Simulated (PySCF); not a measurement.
**(ClGaTe)3 ring: computed shieldings and shifts**

(ClGaTe)3 ring, Cl3Ga3Te3.

Geometry:
| atom | x (Å) | y (Å) | z (Å) |
| --- | --- | --- | --- |
| Ga1 | -2.203 | -0.136 | -0.344 |
| Cl2 | -4.337 | -0.271 | -0.649 |
| Te3 | -1.041 | -2.147 | -1.309 |
| Ga4 | 1.356 | -1.666 | -0.713 |
| Cl5 | 2.669 | -3.238 | -1.395 |
| Te6 | 2.678 | 0.127 | 0.449 |
| Ga7 | 0.876 | 1.773 | 1.056 |
| Cl8 | 1.754 | 3.491 | 2.019 |
| Te9 | -1.621 | 1.997 | 0.859 |

GIAO calculations in PySCF 2.14 on the PBE0-D3(BJ)/def2-SVP structure: isolated species, scalar relativity only through the core potential, equivalent atoms averaged; basis pcSseg-1 (pcSseg-2 on Ga, def2-TZVP on Te).

(1) Give the isotropic shieldings (ppm) with B3LYP, PBE, PBE0.

(2) And the chemical shifts, against references computed in the same way?

(3) Which part of the shielding of Ga1/Ga4/Ga7 depends on the functional?

Results:

(1) 
```tsv
atoms	environment	B3LYP	PBE	PBE0
Ga1/Ga4/Ga7	Ga bonded to Cl, 2 Te	1127	1117	1182
Cl2/Cl5/Cl8	chlorine bonded to Ga	702	664	735
HOMO–LUMO gap (eV)	–	4.73	3.45	5.18
```

(2) 
```json
{"atoms": "Ga1/Ga4/Ga7", "nucleus, reference": "⁷¹Ga, [Ga(H2O)6]3+", "B3LYP": "672", "PBE": "630", "PBE0": "635"}
{"atoms": "Cl2/Cl5/Cl8", "nucleus, reference": "³⁵Cl, HCl", "B3LYP": "229", "PBE": "270", "PBE0": "208"}
```

(3) Diamagnetic: B3LYP 2643, PBE 2644, PBE0 2643 ppm; paramagnetic: B3LYP -1516, PBE -1526, PBE0 -1461 ppm. The diamagnetic part, set mainly by inner electrons, hardly moves; the paramagnetic part goes with low-lying magnetically allowed excitations and carries the spread.

Te is described by an effective core potential, so it has no shielding of its own here; spin–orbit effects on the atoms bonded to it, which can be large, are absent, and the values of these neighbours are rough. Relativistic effects, spin–orbit coupling among them, are left out; they matter for Ga and for the light atoms bonded to it.

Time and hardware: 3 timed runs behind this (inputs of 9 atoms) took 1.8 to 2.1 min of wall time each, on 2 threads of Intel Xeon 6975P-C. The hosts were shared, so the times are rough.
